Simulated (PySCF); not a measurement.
bifluoride (F₂H), SMILES F.[F-] (of its parts, which are bonded in the computed structure), charge -1, multiplicity 1.

The structure is a stationary point at PBE-D3(BJ)/def2-TZVPD.

Two levels are set side by side: PBE/def2-TZVPD (PySCF) and M06-2X/def2-TZVPD (PySCF). Same geometry, gas phase. Differences are taken from unrounded values.

| quantity | PBE |
|---|---|
| orbital gap (eV) | 6.46 |
| highest occupied level (eV) | -1.03 |
| lowest empty level (eV) | 5.42 |
| mean polarisability (bohr³) | 18.3 |

**Question.** These are the PBE values. What does M06-2X give? (An estimate is asked for; the answer gives what the named calculation found.)

**Answer.** 
| quantity | M06-2X | PBE minus M06-2X |
|---|---|---|
| orbital gap (eV) | 10.57 | -4.11 |
| highest occupied level (eV) | -4.88 | 3.85 |
| lowest empty level (eV) | 5.69 | -0.27 |
| mean polarisability (bohr³) | 15.3 | 3.0 |

PBE's occupied levels lie high since its potential decays too fast outside the molecule; exact exchange lowers them and widens the gap. PBE's more diffuse valence density responds more strongly to a field. Differences between two approximate levels are no errors against the true value.

Rough cost on one machine, each run with all the roots and properties that it gave: M06-2X against PBE about 4 times.
